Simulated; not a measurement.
Values are calculated unless marked as measured or tabulated.
All-electron atom: Bk3+ in [Rn] 5f8. Code: a radial shooting solver on a logarithmic mesh with Libxc functionals. Model: scalar-relativistic Kohn-Sham, PBE, spin-polarised, spherical densities, point nucleus; open shells are filled with parallel spins first (spin-orbit coupling, left out, can overturn this in heavy ions).

Normalised radial functions P(r) = r R(r), r in bohr:

| r | 6s up | 6s down | 6p down |
|---|---|---|---|
| 0.001935 | 0.1160 | 0.1144 | 0.0076 |
| 0.002981 | 0.1360 | 0.1341 | 0.0149 |
| 0.004629 | 0.1444 | 0.1424 | 0.0288 |
| 0.007187 | 0.1245 | 0.1227 | 0.0537 |
| 0.01116 | 0.0558 | 0.0550 | 0.0935 |
| 0.01733 | -0.0673 | -0.0663 | 0.1435 |
| 0.0269 | -0.1927 | -0.1900 | 0.1733 |
| 0.04177 | -0.1774 | -0.1749 | 0.1133 |
| 0.06434 | 0.0780 | 0.0770 | -0.0771 |
| 0.09991 | 0.2996 | 0.2954 | -0.2371 |
| 0.1551 | -0.0508 | -0.0502 | -0.0126 |
| 0.2409 | -0.4061 | -0.4003 | 0.3296 |
| 0.374 | 0.2782 | 0.2749 | -0.0667 |
| 0.5807 | 0.4540 | 0.4451 | -0.4766 |
| 0.9017 | -0.7130 | -0.7063 | 0.2756 |
| 1.389 | -0.9909 | -0.9889 | 0.9214 |
| 2.157 | -0.3546 | -0.3672 | 0.6086 |
| 3.348 | -0.0361 | -0.0399 | 0.1426 |
| 5.199 | -0.0007 | -0.0008 | 0.0088 |

6s up: eigenvalue -83.788 eV, 5 radial nodes at r = 0.0139, 0.0580, 0.149, 0.327, 0.701 bohr, <r> = 1.31 bohr, 90 % of the charge inside 1.85 bohr. 6s down: eigenvalue -80.454 eV, 5 radial nodes at r = 0.0139, 0.0580, 0.149, 0.327, 0.700 bohr, <r> = 1.32 bohr, 90 % of the charge inside 1.87 bohr. 6p down: eigenvalue -49.127 eV, 4 radial nodes at r = 0.0554, 0.157, 0.359, 0.801 bohr, <r> = 1.64 bohr, 90 % of the charge inside 2.36 bohr.

The calculation behind this took 0.5 s on one thread (processor not recorded).
